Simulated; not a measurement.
Polarisabilities and homonuclear dispersion coefficients (atomic units). Level of theory: scalar-relativistic Kohn-Sham, LB94 model potential, spin-unpolarised, spherical densities, finite nucleus; Fermi nuclear charge, rms radius of each element as measured or else 0.836 A^(1/3) + 0.57 fm (a radial shooting solver on a logarithmic mesh with Libxc functionals). Response by self-consistent Sternheimer equations with the Hartree and adiabatic LDA kernel, the relativistic mass of each level held fixed and spin-orbit coupling left out. For heavy and open-shell atoms this level of theory can miss by tens of per cent. "Uncoupled" leaves out the induced potential. Quadrupole and octupole values are given only where no p, d or f shell is open.

| species | configuration | alpha1 (bohr^3) | alpha1, uncoupled | C6 | recommended alpha1 |
|---|---|---|---|---|---|
| Np+ | [Rn] 5f4 6d1 7s1 | 52.11 | 87.81 | - | - |
| Se | [Ar] 3d10 4s2 4p4 | 24.77 | 37.21 | 200.1 | 28.9 +/- 1 |
| Mo | [Kr] 4d5 5s1 | 58.58 | 103.6 | 563.0 | 87 +/- 6 |
| Cr+ | [Ar] 3d5 | 10.65 | 13.73 | 39.37 | - |
| Zr3+ | [Kr] 4d1 | 5.339 | 7.835 | 22.42 | - |
| Kr+ | [Ar] 3d10 4s2 4p5 | 10.65 | 16.63 | 65.18 | - |
| Pt+ | [Xe] 4f14 5d9 | 14.05 | 24.25 | 104.2 | - |

Recommended values: Schwerdtfeger and Nagle, table of static dipole polarisabilities (2023 update), measured or computed.

Beside tabulated values, note that spin-unpolarised runs miss the spin-polarisation part of the exchange energy of open shells.

Time and hardware: 7 timed runs behind this took 0.36 to 4.5 s of wall time each (median 0.53 s), on one thread (processor not recorded).
